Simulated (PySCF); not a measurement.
**Finite-field polarisability of C⁻ (carbon, charge -1)**

[He] 2s2 2p3, high-spin 4S determinant. Computed with PySCF 2.14 in aug-cc-pVTZ, with the non-relativistic Hamiltonian (point nucleus). Frozen: 1s2. Energy changes in a uniform field (μhartree):

```csv
axis,F (au),HF,MP2,CCSD,CCSD(T)
x,0.0023,-97.259,-107.724,-109.783,-113.404
x,0.0046,-390.009,-431.741,-440.091,-454.553
```

(1) Derive α along x at CCSD(T) from the two fields.

(2) And the mean polarisability at each level?

The polarisability of an anion needs two sets of diffuse s and p functions; this basis lacks them, so these values show the method and not the converged property.

Answers

(1) With ΔE = −αF²/2 − γF⁴/24, α = −(16 ΔE(F) − ΔE(2F))/(6F²) = 42.85 bohr³.

(2) HF 36.74, MP2 40.70, CCSD 41.48, CCSD(T) 42.85 bohr³.
